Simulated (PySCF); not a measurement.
## CAM-B3LYP on Ac⁺ (actinium, charge +1)

Configuration: [Rn] 6d1 7s1, high-spin 3D determinant (an excited configuration). Computed with PySCF 2.14 in cc-pVDZ-X2C (9s8p6d4f1g, 100 functions), with the spin-free X2C one-electron Hamiltonian (Gaussian nucleus).

```json
{
  "Total energy": "-25709.57 hartree",
  "One-electron energy": "-34926.00 hartree",
  "Hartree (Coulomb) energy": "9674.73 hartree",
  "Exchange-correlation energy": "-458.31 hartree",
  "⟨S²⟩": "2.0020",
  "⟨L²⟩": "6.026",
  "Sum of ⟨r⟩": "53.16 bohr",
  "Sum of ⟨r²⟩": "83.18 bohr²",
  "Traceless quadrupole moment −½Σ⟨3z² − r²⟩ along its main axis": "2.59 e·bohr²",
  "Langevin diamagnetic susceptibility": "-65.9 ×10⁻⁶ cm³/mol",
  "Time after the integrals": "roughly 30 core-seconds"
}
```

```
shell  electrons  mean orbital energy (eV)  spread (eV)  rms radius, mean of both spins (bohr)
 1s α          1                 -106686.5            0                                 0.0161
 1s β          1                 -106686.5            0                                 0.0161
 2s α          1                  -19730.9            0                                 0.0650
 2s β          1                  -19730.9            0                                 0.0650
 2p α          3                  -16700.4        0.013                                 0.0608
 2p β          3                  -16700.4        0.027                                 0.0608
 3s α          1                   -4943.2            0                                  0.166
 3s β          1                   -4943.1            0                                  0.166
 3p α          3                   -4087.2        0.048                                  0.170
 3p β          3                   -4087.2        0.056                                  0.170
 3d α          5                   -3251.0        0.042                                  0.156
 3d β          5                   -3251.0        0.059                                  0.156
 4s α          1                   -1242.5            0                                  0.359
 4s β          1                   -1242.5            0                                  0.359
 4p α          3                   -959.63        0.095                                  0.385
 4p β          3                   -959.61        0.109                                  0.385
 4d α          5                   -645.67        0.087                                  0.405
 4d β          5                   -645.64        0.125                                  0.405
 4f α          7                   -314.53        0.097                                  0.410
 4f β          7                   -314.51        0.114                                  0.410
 5s α          1                   -275.63            0                                  0.758
 5s β          1                   -275.55            0                                  0.758
 5p α          3                   -189.08        0.140                                  0.851
 5p β          3                   -189.01        0.193                                  0.851
 5d α          5                   -90.350        0.162                                   1.03
 5d β          5                   -90.272        0.277                                   1.03
 6s α          1                   -50.511            0                                   1.70
 6s β          1                   -50.229            0                                   1.70
 6p α          3                   -29.194        0.051                                   2.08
 6p β          3                   -28.687        0.526                                   2.08
 7s α          1                   -10.393            0                                   4.24
 6d α          1                    -9.719            0                                   3.42
```

Spin-orbit coupling, absent here, splits the open shell strongly.

Densities and radii are taken from the X2C orbitals without a picture-change correction, which distorts them close to the nucleus.
